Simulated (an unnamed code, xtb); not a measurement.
**Isomers of C2H8AlFSi in order of energy**

8 gas-phase structures of C2H8AlFSi, found in a search over its isomers (lower ones may exist). Each was relaxed with GFN2-xTB; where two conformers were screened, the lower at r2SCAN-D4/def2-SVP is listed:

A. `C[SiH](C)[AlH][F]`, a singlet
B. `C[CH2][Al]([F])[SiH3]`, a singlet
C. `CC[SiH2][AlH][F]`, a singlet
D. `C[C@H]([SiH3])[AlH][F]`, a singlet
E. `C[SiH2][CH2][AlH][F]`, a singlet
F. `C[SiH2][Al]([CH3])[F]`, a singlet
G. `[CH3][Al]([F])[CH2][SiH3]`, a singlet
H. `[F][AlH][CH2]C[SiH3]`, a singlet

Q: Make a reasoned guess at their ranking by r2SCAN-D4/def2-SVP single-point energy.

A: Calculated order at r2SCAN-D4/def2-SVP: G (0.000), E (0.111), F (0.141), A (0.324), B (0.614), D (0.763), C (0.795), H (0.826) eV. Less than 1 kcal/mol parts E and F; D and C; C and H, so the order within those pairs means little.

Energies above the lowest of each column, in eV; the last columns are at B3LYP-D3(BJ)/def2-SVP geometries and were run for some of them only (a dash: not run or not comparable):

```
structure  GFN2-xTB  HF/STO-3G  r2SCAN-D4/def2-SVP  B3LYP-D3(BJ)/def2-SVP  CCSD(T)/def2-SVP + ΔMP2/def2-TZVPP
        G     0.409      0.000               0.000                  0.000                               0.000
        E     0.151      0.154               0.111                  0.080                               0.046
        F     0.404      0.102               0.141                  0.151                               0.180
        A     0.178      0.337               0.324                  0.279                                   –
        B     0.337      0.529               0.614                      –                                   –
        D     0.078      0.858               0.763                      –                                   –
        C     0.000      0.904               0.795                      –                                   –
        H     0.086      0.816               0.826                      –                                   –
```

CCSD(T)/def2-SVP + ΔMP2/def2-TZVPP puts G lowest of those it was run on; GFN2-xTB picks C. Flexible structures stand in one conformer each, not always the lowest. Frequencies (B3LYP-D3(BJ)/def2-SVP) were run for E, F, G alone. ΔMP2 is the change of the MP2 energy from the smaller to the larger basis.

Over these structures GFN2-xTB departs from r2SCAN-D4/def2-SVP by 0.383 eV on average once a common shift is removed. The r2SCAN-D4/def2-SVP energy: about 4.1 s on a shared host (unnamed code, xtb 6.7.1).

Hardware for the timed run behind this: 2 threads of Intel Xeon at 2.5 GHz (Skylake/Cascade Lake). The machine was shared with other jobs.
